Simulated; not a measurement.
Sc+, configuration [Ar] 3d1 4s1 (the NIST ground configuration).

Method: Dirac Kohn-Sham, RPBE, spin-unpolarised, spherical densities, point nucleus; open shells fill j = l - 1/2 first; computed with a radial shooting solver on a logarithmic mesh with Libxc functionals.

Energy parts (hartree):
part                       energy
total                  -763.98390
kinetic                 770.71838
electron-nucleus      -1810.59789
Hartree                 314.81177
exchange-correlation    -38.91617

Orbitals (lengths in bohr, moments of r in powers of bohr; <r^-3> diverges for s and p1/2):
orbital  occ.  eigenvalue (hartree)  <r^-3>
1s1/2       2             -161.8601       -
2s1/2       2             -17.68989       -
2p1/2       2             -14.63292       -
2p3/2       4             -14.46234   220.0
3s1/2       2              -2.28134       -
3p1/2       2              -1.50468       -
3p3/2       4              -1.48604   24.20
3d3/2       1              -0.36345   1.499
3d5/2       0              -0.36223   1.484
4s1/2       1              -0.35271       -

The highest occupied level is 4s1/2 at -9.598 eV. The configuration is held as typed, so some empty levels lie below it. The density falls to 0.001 e/bohr^3 at r = 4.27 bohr. For comparison, the ionisation energy in NIST's Atomic Spectra Database is 12.800 eV (measured). In exact Kohn-Sham theory the highest level is minus the ionisation energy, but local and semilocal functionals leave it too shallow, through self-interaction and a potential that decays too fast; potentials with the right tail come closer.

Beside tabulated values, note that spin-unpolarised runs miss the spin-polarisation part of the exchange energy of open shells.

The calculation behind this took 0.07 s (wall time) on one thread (processor not recorded).
